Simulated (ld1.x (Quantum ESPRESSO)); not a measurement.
## Plane-wave convergence, TM semilocal potential for molybdenum

- Element: molybdenum (Mo)
- Generator: ld1.x (Quantum ESPRESSO) 7.5
- Type: norm-conserving Troullier–Martins (semilocal form)
- Functional: PBE
- Relativity: scalar-relativistic
- Frozen core: [Ar] 3d10
- Valence charge: 14
- Reference configuration: 4s2 4p6 4d4.5 5s0 5p0 (charge +1.5)
- Partial waves: 4s (bound): rc 1.45 bohr; 4d (bound): rc 1.75 bohr; 4p (bound): rc 1.50 bohr
- Local potential: the p channel
- Core correction: a·sin(br)/r model core, default radius (core density twice the valence density)

The pseudo-atom Hamiltonian at the reference potential is diagonalised in spherical Bessel functions j_l(qr) that vanish at 20 bohr, with q² up to the cutoff. All-electron valence levels (Ry): 4s -5.6341, 5s -1.0002, 4d -1.1306, 4p -3.7305, 5p -0.6710.

Question: How do the lowest levels (Ry) of each channel move with the cutoff, and are there ghosts?

Answer:

```tsv
cutoff (Ry)	s #1	s #2	s #3	d #1	d #2	p #1	p #2	p #3	Σ f·Δε (mRy)
8	-5.2767	-0.9854	-0.3447	-0.7095	-0.2450	-3.1043	-0.5886	-0.2304	6366.6
18	-5.4389	-1.0010	-0.3494	-1.0170	-0.2908	-3.7015	-0.6703	-0.2532	1075.2
35	-5.6151	-1.0267	-0.3559	-1.1249	-0.3034	-3.7197	-0.6743	-0.2544	128.3
60	-5.6260	-1.0288	-0.3565	-1.1305	-0.3041	-3.7299	-0.6754	-0.2547	19.9
100	-5.6335	-1.0298	-0.3568	-1.1306	-0.3041	-3.7304	-0.6754	-0.2547	1.4
160	-5.6341	-1.0299	-0.3568	-1.1306	-0.3041	-3.7305	-0.6754	-0.2547	0.1
400	-5.6341	-1.0299	-0.3568	-1.1306	-0.3041	-3.7305	-0.6754	-0.2547	0.0
```

Result: no extra level below or beside the all-electron valence levels (s, d, p tested); the semilocal form is local in each channel, so this says nothing of the separable form that plane-wave codes build from it; 10 mRy is reached at 70 Ry and 1 mRy at 120 Ry.

Its largest configuration-test error is +364 meV.

Time and hardware: the run behind this needed 1.9 s of wall time on one thread (processor not recorded).
